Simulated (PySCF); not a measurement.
# Polarisability of `CC[C+](C)/C(F)=C/F`

Species: C₆H₉F₂ (charge +1).
Structure used (GFN2-xTB), in Å, numbered top down from 1:
```xyz
17
C6H9F2 angstrom
C     -1.7732   -0.7223   -0.3460
C     -0.7420    0.3099   -0.8831
C      0.2596    0.4901    0.1659
C      0.0107    1.4110    1.2609
C      1.4640   -0.2620    0.2148
F      2.2468   -0.0259    1.2710
C      1.8872   -1.1892   -0.6938
F      3.0011   -1.8269   -0.5333
H     -1.3019   -1.6832   -0.1621
H     -2.2391   -0.3728    0.5701
H     -2.5441   -0.8458   -1.1011
H     -1.2795    1.2442   -1.0561
H     -0.3333   -0.0559   -1.8221
H     -0.9710    1.8740    1.2183
H      0.1829    0.9356    2.2336
H      0.7787    2.1975    1.2445
H      1.3462   -1.4665   -1.5914
```

Level: wB97X-D/def2-SVPD (PySCF), static field, nuclei fixed, core orbitals frozen in the response. The polarisability tensor in these axes (au):

```
x    87.75 -15.66  -1.98
y   -15.66  73.06  14.63
z    -1.98  14.63  65.65
```

Give the principal values, the mean and the anisotropy Δα = √{½[(α1 − α2)² + (α2 − α3)² + (α1 − α3)²]}.

Principal values 52.10, 73.78 and 100.58 au; mean 75.49 au = 11.19 Å³ = 12.45 × 10⁻⁴⁰ C²·m²/J; Δα = 42.06 au (56 % of the mean).

In TDDFT the mean static polarisability is Σ f/ω² over all singlet excitations (ω in hartree). How much of it do the 8 lowest give? Their energies (eV) and oscillator strengths: 4.50, 0.3153; 5.16, 0.0180; 5.49, 0.0090; 6.06, 0.0252; 6.33, 0.0602; 6.76, 0.0713; 7.19, 0.0054; 7.21, 0.0365.

They add up to 15.65 au, 20.7 % of the 75.49 au; the largest single term is 11.55 au, from the state at 4.50 eV. Terms in order: 11.55, 0.50, 0.22, 0.51, 1.11, 1.16, 0.08, 0.52 au. Higher excitations give the rest. The strengths listed sum to 0.541.

What depolarisation ratio follows for Rayleigh scattering of linearly polarised light, taking the static tensor?

ρ = 3Δα²/(45ᾱ² + 4Δα²) = 5308.0/(256415 + 7077.3) = 0.0201.

Give the principal axes and the span of the nuclei along them.

Largest value along (0.76, -0.58, -0.29), where the nuclei span 5.68 Å; middle along (0.60, 0.45, 0.66), 4.91 Å; least along (-0.26, -0.68, 0.69), 2.60 Å. The response follows the extents in order.

Traceless (Buckingham) quadrupole moment about the centre of nuclear charge: eigenvalues?

-9.46, -0.77, 10.23 D·Å. The values depend on the origin, since the species is charged. The electronic extent ⟨r²⟩ about the same centre is 1105 bohr², a root-mean-square distance of 2.23 Å for the 62 electrons.

Isolated species at its GFN2-xTB geometry (one conformer only).

The TDDFT wB97X-D/def2-SVPD run behind this (17 atoms in its input) took 66 s of wall time on one thread (processor not recorded).
